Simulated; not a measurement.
Geometry optimisation, RKS PBE0-D4/def2-SVP.

Input:

```yaml
crystal:
  periodic: [false, false, false]
  atoms:
    - { symbol: Hf, position_ang: [0.180485, 0.294965, -0.303519] }
    - { symbol: F, position_ang: [-0.078086, -0.184855, 2.831967] }
    - { symbol: O, position_ang: [1.766186, -0.172116, -1.278449] }
    - { symbol: H, position_ang: [2.404121, -0.674836, -1.782469] }
    - { symbol: O, position_ang: [-0.964593, 1.465495, -1.303777] }
    - { symbol: H, position_ang: [-1.699868, 1.789765, -1.820955] }
    - { symbol: O, position_ang: [-0.776058, -1.282695, 0.225785] }
    - { symbol: H, position_ang: [-1.180333, -1.957422, 0.76744] }
    - { symbol: H, position_ang: [0.831519, 1.407261, 1.038418] }
    - { symbol: H, position_ang: [0.371828, 0.602339, 2.638761] }
basis:
  gaussian: { orbitals: def2-SVP }
hamiltonian:
  xc: pbe0
  dispersion: d4
relax:
  f_tol: 0.03
  max_steps: 50
output:
  orbitals: {}
```

Run as:

```bash
$ dft run input.yaml --threads 2 --pin off --max-ram 3072MiB --backend cpu --events-out ev --progress --plain --runs-dir out
```

Where does it end, and by what steps?

The run ended unconverged. The force dipped under the threshold on the way, but the program's further checks kept it going. After 49 steps the energy has fallen by 1.956 eV; H10 moved furthest, 1.81 Å. Parted: Hf1–H9 (1.86 → 3.77 Å), F2–H10 (0.93 → 2.44 Å). Joined: Hf1–F2 (3.18 → 1.93 Å), H9–H10 (1.85 → 0.76 Å).

| step | energy less start (eV) | largest force component (eV/Å) | accepted |
| --- | --- | --- | --- |
| 0 | 0.0000 | 0.461 | yes |
| 2 | -0.0305 | 1.177 | no |
| 4 | -0.0895 | 0.153 | yes |
| 6 | -0.1073 | 0.134 | yes |
| 8 | -0.1407 | 0.746 | yes |
| 10 | -0.2796 | 0.429 | yes |
| 12 | -0.3325 | 0.593 | no |
| 14 | -0.4234 | 0.268 | yes |
| 16 | -0.8489 | 1.751 | yes |
| 18 | -1.4483 | 0.658 | yes |
| 20 | -1.6817 | 1.284 | yes |
| 22 | -1.8410 | 0.639 | yes |
| 24 | -1.9011 | 0.164 | yes |
| 26 | -1.8923 | 1.310 | no |
| 28 | -1.9320 | 0.148 | yes |
| 30 | -1.9199 | 1.013 | no |
| 32 | -1.9409 | 0.150 | yes |
| 34 | -1.9424 | 0.063 | yes |
| 36 | -1.9437 | 0.142 | yes |
| 38 | -1.9453 | 0.116 | yes |
| 40 | -1.9466 | 0.107 | yes |
| 42 | -1.9496 | 0.057 | yes |
| 44 | -1.9523 | 0.126 | yes |
| 46 | -1.9531 | 0.343 | no |
| 48 | -1.9555 | 0.066 | yes |
| 49 | -1.9560 | 0.041 | yes |

```xyz
10
Properties=species:S:1:pos:R:3
Hf -0.158 -0.387 0.042
F -0.157 -0.028 1.941
O 1.660 -0.422 -0.586
H 2.537 -0.430 -0.960
O -1.160 0.990 -0.851
H -1.629 1.662 -1.339
O -0.990 -2.099 -0.237
H -1.397 -2.929 -0.471
H 1.233 2.770 1.572
H 0.916 2.160 1.902
```

Run time: 2.5 min on 2 threads of Arm Neoverse V2, with other jobs on the host, peak memory 0.25 GiB.
